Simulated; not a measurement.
Consider the formal exchange of groups at the Al–B bond: `O[BH][AlH][F]` + `C=O` → `O=[CH][AlH][F]` + `BO`.

Calculated with an electronic-structure code (gas phase, PBE0-D4/def2-TZVP geometries, no zero-point term in ΔE). CCSD(T)/CBS is the MP2 limit (def2-TZVPP, def2-QZVPP) plus CCSD(T) − MP2 in def2-TZVPP, frozen cores. This one scheme is used for every species. Functionals use def2-TZVPP. B3LYP here is the variant with VWN-RPA as its local correlation; programs differ in this. HSE06 is defined as in plane-wave codes. One conformer a species, not always the lowest.

```csv
level,ΔE (kJ/mol),difference from CCSD(T)/CBS
PBE-D4,-14.8,3.9
revPBE-D4,-15.1,3.6
BLYP-D4,-22.7,-4.0
r2SCAN-D4,-19.9,-1.2
B97M-V,-20.3,-1.6
PBE0-D4,-13.1,5.6
B3LYP-D4,-20.6,-1.9
r2SCANh-D4,-19.1,-0.4
HSE06-D4,-13.3,5.4
BHLYP-D4,-19.5,-0.8
CAM-B3LYP-D4,-20.9,-2.2
ωB97X-V,-17.3,1.4
ωB97M-V,-22.6,-3.9
B2PLYP,-21.9,-3.2
PBE-QIDH,-16.2,2.5
revPBE,-14.5,4.2
BLYP,-22.5,-3.8
r2SCAN,-20.0,-1.3
PBE0,-13.2,5.5
B3LYP,-20.7,-2.0
r2SCANh,-19.2,-0.5
r2SCAN0,-18.1,0.6
HSE06,-13.4,5.3
BHLYP,-19.9,-1.2
CAM-B3LYP,-21.1,-2.4
LC-ωPBE,-14.5,4.2
RPA@PBE/def2-TZVPP,-17.4,1.3
HF/def2-SVP,-14.9,3.8
MP2/def2-SVP,-19.1,-0.4
CCSD/def2-SVP,-13.0,5.7
CCSD(T)/def2-SVP,-13.7,5.0
HF/def2-TZVPP,-18.2,0.5
SCS-MP2/def2-TZVPP,-21.9,-3.2
CCSD/def2-TZVPP,-17.1,1.6
CCSD(T)/def2-TZVPP,-18.0,0.7
HF/def2-QZVPP,-18.4,0.3
SCS-MP2/def2-QZVPP,-22.4,-3.7
HF/CBS(def2),-18.4,0.3
MP2/CBS(def2),-23.6,-4.9
CCSD/CBS(def2),-17.8,0.9
CCSD(T)/CBS,-18.7,0
```

Largest T1 diagnostic among the species: 0.015.

Leaving LDA and LC-ωPBE aside and taking each functional with its dispersion term where it has one, the values spread over 9.5 kJ/mol, from BLYP-D4 to PBE0-D4. At CCSD(T), def2-SVP lies +5.0 kJ/mol from the extrapolated value and def2-TZVPP +0.7 kJ/mol.

CCSD(T)/CBS has its own doubt, a few kJ/mol and more with outer-core shells, so smaller differences from it don't rank the levels.

Wall-clock times of runs on species here (4 to 7 atoms): HSE06-D4/def2-TZVPP single point (2 runs), 0.45 to 0.86 s each; PBE0-D4/def2-TZVPP single point (4 runs), 0.35 to 2.4 s each; B3LYP-D4/def2-TZVPP single point (4 runs), 0.5 to 3 s each; r2SCAN-D4/def2-TZVPP single point (4 runs), 0.75 to 4.4 s each; MP2/def2-QZVPP single point (2 runs), 9.5 to 14 s each; PBE0-D4/def2-TZVP vibrational analysis (4 runs), 4 to 65 s each. They ran on 2 threads of Arm Neoverse V1 (where recorded). Some hosts were shared with other jobs. The program was a development build.
